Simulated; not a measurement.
CH$_{3}$AlBrF. The species carries charge 0 and has multiplicity 1. The bonds changed during the relaxation, so this is another structure than the one it started from.

```tsv
atom	x (Å)	y (Å)	z (Å)
F1	1.465	-0.777	1.150
C2	0.541	0.112	0.766
Al3	-0.882	-0.314	-0.553
Br4	1.225	1.072	-0.978
H5	0.541	0.952	1.462
H6	-0.762	-1.701	-1.295
H7	-2.130	0.656	-0.552
```

(1) List the harmonic frequencies (cm⁻¹, unscaled) at PBE0-D4/def2-TZVP. (Best estimate.)

(2) Is this a minimum?

(3) Give the ideal-gas thermochemistry at 298.15 K and 1 bar (rigid rotor, harmonic oscillator; point group C1, symmetry number 1).

(4) And at 400, 500, 600, 800 and 1000 K?

(5) Rotational constants (cm⁻¹)?

Answers

(1) The program gave: 166, 208, 254, 352, 466, 476, 592, 627, 741, 1018, 1172, 1347, 1945, 1964, 3119.

(2) Yes, all 15 modes are real.

(3) Zero-point energy 86.4 kJ/mol; H(298) − E = 104.1 kJ/mol; entropy 326.4 J/(mol·K), of which translation 170.6, rotation 113.3, vibration 42.5; G(298) − E = 6.8 kJ/mol.

(4) 
| T (K) | H − E (kJ/mol) | S (J/mol/K) | G − E (kJ/mol) |
| --- | --- | --- | --- |
| 400 | 113.8 | 354.2 | -27.9 |
| 500 | 124.4 | 377.8 | -64.5 |
| 600 | 135.8 | 398.7 | -103.4 |
| 800 | 160.6 | 434.2 | -186.8 |
| 1000 | 187.1 | 463.7 | -276.6 |

(5) 0.1411, 0.09539, 0.06123.

Wall-clock times of runs on this molecule (7 atoms): PBE0-D4/def2-TZVP relaxation, 2.2 min; PBE0-D4/def2-TZVP vibrational analysis, 2.5 min. They ran on 2 threads of Arm Neoverse V1. The hosts were shared, and the program was a development build.
